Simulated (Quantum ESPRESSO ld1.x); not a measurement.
Values are calculated unless marked as measured or tabulated.
The table gives one normalised radial function P(r) = r R(r) (large component) of U2+ in [Rn] 5f4 (r in bohr). Level of theory: Dirac Kohn-Sham, PBEsol, spin-unpolarised, spherical densities, point nucleus; open shells are shared between the two j in proportion to 2j + 1; speed of light set to 13703.6 atomic units (100 times the physical value, a model run) (ld1.x of Quantum ESPRESSO 7.5).

r	P
0.0005455	0.0002
0.0006402	0.0003
0.0007512	0.0004
0.0008816	0.0006
0.001035	0.0008
0.001214	0.0011
0.001425	0.0014
0.001672	0.0020
0.001946	0.0026
0.002284	0.0036
0.00268	0.0048
0.003145	0.0065
0.003691	0.0088
0.004332	0.0117
0.005083	0.0155
0.005965	0.0205
0.007	0.0269
0.008215	0.0350
0.00964	0.0450
0.01131	0.0572
0.01328	0.0715
0.01558	0.0878
0.01828	0.1055
0.02146	0.1232
0.02498	0.1383
0.02931	0.1495
0.0344	0.1522
0.04037	0.1420
0.04737	0.1148
0.05559	0.0683
0.06523	0.0035
0.07655	-0.0728
0.08983	-0.1472
0.1054	-0.2001
0.1237	-0.2103
0.1452	-0.1618
0.1704	-0.0542
0.1999	0.0899
0.2346	0.2258
0.2753	0.2979
0.3205	0.2678
0.3761	0.1239
0.4414	-0.0966
0.518	-0.3148
0.6079	-0.4396
0.7133	-0.4063
0.8371	-0.2066
0.9824	0.1053
1.153	0.4382
1.353	0.7024
1.588	0.8402
1.863	0.8382
2.186	0.7235
2.566	0.5464
3.011	0.3608
3.533	0.2074
4.113	0.1068
4.827	0.0449
5.664	0.0154
6.647	0.0042
7.801	0.0009
9.154	0.0001
10.74	0.0000
12.61	0.0000

Which n and l does it have? It may be an empty orbital.

Answer. n = 6, l = 1: the number of nodes gives n - l - 1 = 4, the rise at small r points to l (for j = l - 1/2 the large component starts as r^gamma with gamma = sqrt(l^2 - (Z/c)^2) = 1.00 and the r^(l+1) term takes over further out; the orbital of l - 1 with the same j starts with the same power, but with a larger coefficient, and does not steepen), and the extent must fit the shell. The curve is that of 6p1/2; the two j differ most near the nucleus, where j = l - 1/2 has the larger amplitude, and in heavy atoms j = l - 1/2 is also the more compact. 6p1/2: eigenvalue -31.913 eV, 4 radial nodes at r = 0.0657, 0.181, 0.413, 0.934 bohr, <r> = 1.93 bohr, 90 % of the charge inside 2.77 bohr.

Timing: the calculation behind this needed 2.4 s of wall time on one thread (processor not recorded).
